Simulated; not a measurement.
```yaml
crystal:
  periodic: [false, false, false]
  atoms:
    - {symbol: Zr, position_ang: [2.309015, 0.028431, 2.321711]}
    - {symbol: F, position_ang: [1.850628, -0.427534, 6.506655]}
    - {symbol: F, position_ang: [6.490415, 0.530463, 1.879451]}
    - {symbol: O, position_ang: [-2.541330, 0.107839, 1.823429]}
    - {symbol: C, position_ang: [-4.381939, 2.166180, 1.386317]}
    - {symbol: C, position_ang: [-3.692823, 5.191044, 1.193114]}
    - {symbol: C, position_ang: [-0.813513, 6.228379, 1.544143]}
    - {symbol: O, position_ang: [1.464973, 4.621981, 1.994691]}
    - {symbol: H, position_ang: [-6.736486, 1.506450, 1.164483]}
    - {symbol: H, position_ang: [-5.474248, 6.780597, 0.821284]}
    - {symbol: H, position_ang: [-0.413492, 8.643361, 1.455874]}
    - {symbol: O, position_ang: [2.043183, -4.578747, 1.532523]}
    - {symbol: C, position_ang: [1.625214, -6.218416, -0.728416]}
    - {symbol: C, position_ang: [1.277211, -5.220851, -3.622104]}
    - {symbol: C, position_ang: [1.436449, -2.202452, -4.347348]}
    - {symbol: O, position_ang: [1.837752, -0.116442, -2.529899]}
    - {symbol: H, position_ang: [1.564872, -8.629205, -0.299174]}
    - {symbol: H, position_ang: [0.935006, -6.836610, -5.385799]}
    - {symbol: H, position_ang: [1.219137, -1.574463, -6.710957]}
basis:
  gaussian: {orbitals: def2-TZVPP, fitting: {mean_field: def2-universal-jkfit}}
hamiltonian: {xc: {name: wPBEh}}
scf: {omitted_lower_state_checks: [starts]}
output: {forces: true}
```

```sh
$ dft run in.yaml --threads 2 --pin off --events-out ev --progress --plain --max-ram 32768MiB --backend cuda --devices 0, --max-vram 18GiB
```

It prints (some lines left out):

```
Functional definition: wPBEh
1275 factors; integrals over basis functions are off by at most 1.6e0 eV
1275 factors; integrals over basis functions are off by at most 1.9e-7 eV
mean field evaluation 1: about -20955.6638 eV, gradient 2.0e2 eV
mean field evaluation 2: about -17888.5796 eV, gradient 6.0e2 eV
mean field evaluation 4: about -20070.7621 eV, gradient 3.2e2 eV
mean field evaluation 8: about -21104.0891 eV, gradient 1.3e1 eV
mean field evaluation 16: about -21106.7326 eV, gradient 4.3e0 eV
mean field evaluation 32: about -21106.8497 eV, gradient 6.2e-3 eV
mean field evaluation 64: about -21106.8816 eV, gradient 2.0e-3 eV
mean field -21106.88158008 eV, -775.6635913097 hartree, gradient 4.7e-9 eV, S^2 0.000000; 0 other end points of the search recorded, 0 dependent functions left out
reference -21106.88171398 eV, -775.6635962306 hartree; 52, 52 occupied and 460, 460 virtual orbitals, 1275 factors
Total energy: -21106.88171398 eV, -775.6635962306 hartree
Atom 0 at     2.309015     0.028431     2.321711 Å, force     0.651407     0.040664     0.333885 eV/Å
Atom 1 at     1.850628    -0.427534     6.506655 Å, force     0.044071     0.073751    -0.706624 eV/Å
Atom 2 at     6.490415     0.530463     1.879451 Å, force    -0.985963    -0.119163     0.076758 eV/Å
Atom 3 at    -2.541330     0.107839     1.823429 Å, force    -0.915330     1.151114    -0.246591 eV/Å
Atom 4 at    -4.381939     2.166180     1.386317 Å, force    -0.859063    -0.915305    -0.006778 eV/Å
Atom 5 at    -3.692823     5.191044     1.193114 Å, force    -1.031004     1.013190    -0.197601 eV/Å
Atom 6 at    -0.813513     6.228379     1.544143 Å, force     0.658044     1.029328     0.048640 eV/Å
Atom 7 at     1.464973     4.621981     1.994691 Å, force    -1.132119     0.668039    -0.227375 eV/Å
Atom 8 at    -6.736486     1.506450     1.164483 Å, force     2.176327     0.598235     0.208528 eV/Å
Atom 9 at    -5.474248     6.780597     0.821284 Å, force     1.754007    -1.554490     0.367563 eV/Å
Atom 10 at    -0.413492     8.643361     1.455874 Å, force    -0.376179    -2.256818     0.082348 eV/Å
Atom 11 at     2.043183    -4.578747     1.532523 Å, force    -0.214679    -0.698863    -1.118535 eV/Å
Atom 12 at     1.625214    -6.218416    -0.728416 Å, force     0.054084    -1.011713     0.684646 eV/Å
Atom 13 at     1.277211    -5.220851    -3.622104 Å, force    -0.178757    -1.018307    -1.032008 eV/Å
Atom 14 at     1.436449    -2.202452    -4.347348 Å, force    -0.016892     0.891076    -0.876103 eV/Å
Atom 15 at     1.837752    -0.116442    -2.529899 Å, force    -0.230555    -1.155826    -0.913309 eV/Å
Atom 16 at     1.564872    -8.629205    -0.299174 Å, force     0.058908     2.252720    -0.399182 eV/Å
Atom 17 at     0.935006    -6.836610    -5.385799 Å, force     0.338837     1.582614     1.735793 eV/Å
Atom 18 at     1.219137    -1.574463    -6.710957 Å, force     0.204858    -0.570246     2.185946 eV/Å
Dipole moment:    -2.645466    -0.068224    -2.595405 e Å
Checks for a lower state left out: starts
```

In this input the geometry is stretched to more than twice its size. The calculation finished and met its thresholds. The result belongs to that input, not to the species as meant.

In the def2 sets Zr takes a core potential; there is no spin–orbit coupling.

The calculation behind this (19 atoms in its input) took 30 s on one NVIDIA H100 GPU, with 2 threads of AMD EPYC 7R13. The host and GPU were shared, so the time is rough. The program was a development build.
